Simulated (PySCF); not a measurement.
Working out the ionisation energy of Cu⁺

Cu⁺ [Ar] 3d10 (1S) → Cu²⁺ [Ar] 3d9 (2D). Calculation: PySCF 2.14, in def2-QZVPPD (11s6p5d4f2g, 100 functions); the non-relativistic Hamiltonian (point nucleus). Frozen: [Ar]. Energies in hartree (1 hartree = 27.21139 eV):

| part | Cu⁺ (lower) | Cu²⁺ (upper) |
| --- | --- | --- |
| UHF | -1638.727212 | -1638.090159 |
| CCSD correlation | -0.412790 | -0.315707 |
| (T) | -0.015835 | -0.007478 |

**Question.** What does Hartree-Fock give?

**Answer.** (-1638.090159) − (-1638.727212) = 0.637053 hartree = 17.335 eV.

**Question.** What do CCSD and CCSD(T) give?

**Answer.** The CCSD correlation energies differ by 0.097083 hartree = 2.642 eV and the triples by 0.008357 hartree = 0.227 eV, so CCSD gives 19.977 eV and CCSD(T) 20.204 eV.

A first-order spin-orbit estimate adds -0.116 eV to CCSD(T) (valence), giving 20.088 eV against 20.292 eV (measured; NIST Atomic Spectra Database, ionization energies).

The calculation is non-relativistic.

What remains against the reference includes basis incompleteness, the frozen core and higher excitations.
